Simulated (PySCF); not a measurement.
This PySCF input asks for the NMR shieldings of SMILES C=N[SiH](C)C, C$_{3}$H$_{9}$NSi; the geometry comes from GFN2-xTB.

```python
import basis_set_exchange as bse
import numpy as np
from pyscf import gto, dft
from pyscf.prop import nmr

atoms = """
C     2.057828   -0.682440   -1.281223
N     0.878220   -0.429372   -0.969695
Si    0.083400    0.114349    0.464545
C    -1.215760   -1.222640    0.822927
C    -0.739435    1.746455   -0.048421
H     2.283669   -1.013682   -2.292900
H     2.916349   -0.599259   -0.607383
H     0.926053    0.327876    1.657498
H    -1.857648   -0.922513    1.645031
H    -0.754485   -2.167915    1.091270
H    -1.845567   -1.396786   -0.043786
H    -0.002842    2.510993   -0.273874
H    -1.375481    2.123455    0.745809
H    -1.354979    1.611004   -0.931964
"""
names = dict.fromkeys(["C", "N", "Si", "H"], "pcSseg-1")
basis = {el: gto.basis.parse(bse.get_basis(n, elements=[el], fmt="nwchem")) for el, n in names.items()}
mol = gto.M(atom=atoms, basis=basis, charge=0, verbose=0)
mf = dft.RKS(mol, xc="PBE0")
mf.grids.level = 2
mf.grids.alignment = dft.numint.BLKSIZE   # the property module wants whole blocks of grid points
mf.conv_tol = 1e-9
mf.kernel()

calc = nmr.RKS(mf)   # GIAO
C = mf.mo_coeff
Co = C[:, mf.mo_occ > 0]
resp = mf.gen_response(singlet=True, hermi=2)
def vind(x):   # induced exchange potential for any number of trial vectors
    d = np.einsum("pi,xij,qj->xpq", C, 2 * x.reshape(-1, C.shape[1], Co.shape[1]), Co, optimize=True)
    return np.einsum("xpq,pi,qj->xij", resp(d - d.transpose(0, 2, 1)), C, Co, optimize=True).ravel()
mo1, _ = nmr.rhf.solve_mo1(calc, with_cphf=vind)
sigma = calc.kernel(mo1)
for i, s in enumerate(sigma):   # ppm
    w = np.linalg.eigvalsh((s + s.T) / 2)
    print("%2d %-2s iso %8.1f  s11 %8.1f  s22 %8.1f  s33 %8.1f" % (i, mol.atom_pure_symbol(i), w.mean(), *w))
```

Q: What are the results?

A: 
```
 0 C  iso     17.5  s11    -75.9  s22      2.0  s33    126.5
 1 N  iso   -168.4  s11   -578.4  s22   -199.5  s33    272.6
 2 Si iso    364.8  s11    338.4  s22    357.1  s33    398.8
 3 C  iso    187.4  s11    180.4  s22    189.6  s33    192.1
 4 C  iso    187.4  s11    180.4  s22    189.6  s33    192.3
 5 H  iso     23.1  s11     21.7  s22     22.9  s33     24.8
 6 H  iso     22.9  s11     21.0  s22     22.1  s33     25.8
 7 H  iso     26.6  s11     23.8  s22     24.7  s33     31.3
 8 H  iso     31.8  s11     27.6  s22     29.1  s33     38.5
 9 H  iso     31.5  s11     27.3  s22     28.5  s33     38.7
10 H  iso     31.1  s11     27.0  s22     28.8  s33     37.6
11 H  iso     31.5  s11     27.3  s22     28.5  s33     38.8
12 H  iso     31.8  s11     27.6  s22     29.1  s33     38.6
13 H  iso     31.1  s11     27.0  s22     28.8  s33     37.6
```

These numbers come from an equivalent density-fitted implementation of the same equations, which agrees with the script to about 0.01 ppm for H and up to a few tenths of a ppm for heavy atoms, so last digits may differ.

Q: Turn these shieldings into chemical shifts. Referencing at the same level of theory: ¹³C (186.93 ppm), ²⁹Si (349.16 ppm), ¹H (31.72 ppm) vs TMS; ¹⁵N (267.73 ppm) against NH3.

A: Averaging equivalent atoms: C 0: 169.4; C 3/4: -0.5; N 1: 436.2; Si 2: -15.6; H 6: 8.77; H 5: 8.62; H 7: 5.13; H 8/9/10/11/12/13: 0.24 ppm. Experimental scales use liquid or dissolved standards, which lie at an offset from isolated NH3 (liquid NH3: subtract about 20 ppm). Unscaled 15N shifts of sp2 nitrogen come out 20 to 40 ppm too high even then.

Size and cost of the density-fitted run: 137 basis functions, 19 s wall time on 1 thread of an Arm Neoverse V1, shared host; peak memory 0.65 GiB.
